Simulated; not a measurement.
Zn+, 29 electrons, occupied as [Ar] 3d10 4s1.

Calculated with a radial shooting solver on a logarithmic mesh with Libxc functionals: Dirac Kohn-Sham, PBEsol, spin-unpolarised, spherical densities, point nucleus.

Energy parts (eV):
| part | energy |
|---|---|
| total | -48825.453 |
| kinetic | 49727.712 |
| electron-nucleus | -117563.271 |
| Hartree | 20912.681 |
| exchange-correlation | -1902.575 |

Orbitals (lengths in bohr, moments of r in powers of bohr; r(90%) holds 90 % of the orbital's charge):
| orbital | occ. | eigenvalue (eV) | r(90%) | <r^2> | <r> | small-component weight |
|---|---|---|---|---|---|---|
| 1s1/2 | 2 | -9524.394 | 0.0899 | 0.003409 | 0.05033 | 1.17e-02 |
| 2s1/2 | 2 | -1166.364 | 0.350 | 0.06039 | 0.2261 | 2.23e-03 |
| 2p1/2 | 2 | -1028.615 | 0.321 | 0.04721 | 0.1960 | 2.22e-03 |
| 2p3/2 | 4 | -1004.773 | 0.326 | 0.04874 | 0.1994 | 2.18e-03 |
| 3s1/2 | 2 | -138.5573 | 1.02 | 0.5376 | 0.6818 | 4.98e-04 |
| 3p1/2 | 2 | -94.9804 | 1.09 | 0.5908 | 0.7068 | 4.49e-04 |
| 3p3/2 | 4 | -91.9184 | 1.11 | 0.6092 | 0.7177 | 4.38e-04 |
| 3d3/2 | 4 | -20.0073 | 1.57 | 1.065 | 0.8925 | 2.98e-04 |
| 3d5/2 | 6 | -19.6478 | 1.58 | 1.084 | 0.9000 | 2.95e-04 |
| 4s1/2 | 1 | -13.9844 | 3.61 | 6.582 | 2.390 | 4.80e-05 |
| 4p1/2 | 0 | -7.7941 | 4.79 | 11.26 | 3.108 | 2.81e-05 |
| 4p3/2 | 0 | -7.6675 | 4.84 | 11.55 | 3.148 | 2.74e-05 |

The highest occupied level is 4s1/2 at -13.984 eV. The density falls to 0.001 e/bohr^3 at r = 3.62 bohr. For comparison, the ionisation energy in NIST's Atomic Spectra Database is 17.964 eV (measured). In exact Kohn-Sham theory the highest level is minus the ionisation energy, but local and semilocal functionals leave it too shallow, through self-interaction and a potential that decays too fast; potentials with the right tail come closer. Summed over all electrons, <r^2> = 22.46 bohr^2, which gives a Langevin (diamagnetic) susceptibility term of -17.8 x 10^-6 cm^3/mol.

Beside tabulated values, note that spin-unpolarised runs miss the spin-polarisation part of the exchange energy of open shells.

The calculation behind this took 0.18 s of wall time on one thread (processor not recorded).
